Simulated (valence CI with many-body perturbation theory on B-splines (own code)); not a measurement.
# Es LXVII: calculated level list

Level of theory: relativistic CI+MBPT: five valence electrons over a frozen Dirac-Fock core [Ar] 3d10, a basis of 9 s, 9 p, 8 d, 6 f, 3 g, 1 h functions for each j, with the one-electron correlation potential Σ1 (screened to all orders), the two-electron term Σ2, the three-electron term Σ3, Breit, model QED; selected single and double excitations, second order for the rest (own B-spline code, finite nucleus).

No measured spectrum was set against this ion. As an estimate, large intervals hold to a few tenths of a per cent, small ones and those within an open d or f shell to about a per cent. Among the levels kept, up to 540 cm⁻¹ of a level comes from second order outside the variational space, and about a tenth of that is noise between levels of different J, which matters for small intervals.

Levels 46 to 59 of 59, with energies above the lowest level, (4s^2 4p1/2^2 4p3/2) J=3/2. "Leading %" is the weight of the configuration and term that name the level; weights of strongly mixed levels are sums over their largest components and can fall short. In the jj column 3d3/2^4 stands for four electrons in 3d with j = 3/2. Lifetimes count E1, E2, E3, M1 and M2 decay at the calculated energies, and are blank where another channel may lead or the interval is too uncertain; long ones can be off by a factor of two.

| No. | Configuration | Term | J | E (eV) | Leading % | Lifetime | g | Leading jj |
| --- | --- | --- | --- | --- | --- | --- | --- | --- |
| 46 | 4s2 4p 4d2 | 4G° | 7/2 | 1047.7 | 46 | 1.49 ps | 1.007 | 4s^2 4p1/2 4d3/2 4d5/2 (87 %) |
| 47 | 4s2 4p 4d2 | 2D° | 5/2 | 1050.3 | 22 | 806 fs | 1.037 | 4s^2 4p1/2 4d3/2 4d5/2 (89 %) |
| 48 | 4s2 4p 4d2 | 2H° | 9/2 | 1051.5 | 45 | 2.96 ps | 0.996 | 4s^2 4p1/2 4d3/2 4d5/2 (79 %) |
| 49 | 4s2 4p 4d2 | 4D° | 3/2 | 1054.9 | 40 | 722 fs | 1.134 | 4s^2 4p1/2 4d3/2 4d5/2 (95 %) |
| 50 | 4s2 4p 4d2 | 4P° | 1/2 | 1057.2 | 49 | 711 fs | 1.780 | 4s^2 4p1/2 4d3/2 4d5/2 (98 %) |
| 51 | 4s2 4p2 4f | 4G° | 7/2 | 1073.2 | 33 | 159 fs | 1.018 | 4s^2 4p1/2 4p3/2 4f5/2 (60 %) |
| 52 | 4s2 4p2 4f | 4G° | 5/2 | 1073.4 | 36 | 457 fs | 0.957 | 4s^2 4p1/2 4p3/2 4f5/2 (81 %) |
| 53 | 4s2 4p2 4f | 2G° | 7/2 | 1074.3 | 45 | 211 fs | 0.997 | 4s^2 4p1/2 4p3/2 4f5/2 (72 %) |
| 54 | 4s2 4p2 4f | 4F° | 3/2 | 1076.3 | 69 | 842 fs | 0.574 | 4s^2 4p1/2 4p3/2 4f5/2 (96 %) |
| 55 | 4s2 4p2 4f | 2F° | 5/2 | 1076.5 | 27 | 111 fs | 1.004 | 4s^2 4p1/2 4p3/2 4f5/2 (50 %) |
| 56 | 4s2 4p 4d2 | 2P° | 3/2 | 1085.6 | 19 | 77.6 fs | 1.186 | 4s^2 4p1/2 4d3/2 4d5/2 (68 %) |
| 57 | 4s 4p4 | 4P | 3/2 | 1087.7 | 79 | 212 fs | 1.560 | 4s 4p1/2 4p3/2^3 (95 %) |
| 58 | 4s2 4p2 4f | 2H° | 9/2 | 1088.2 | 37 | 553 fs | 1.030 | 4s^2 4p1/2 4p3/2 4f5/2 (72 %) |
| 59 | 4s2 4p2 4f | 2F° | 5/2 | 1089.1 | 30 | 122 fs | 1.062 | 4s^2 4p1/2 4p3/2 4f5/2 (57 %) |

Where two levels of one J and parity lie close, their mixing, g and order are uncertain.

Run time: the calculation behind this took 3.9 min of wall time on one thread of Intel Xeon Platinum 8488C (Sapphire Rapids). The host was shared with other jobs.
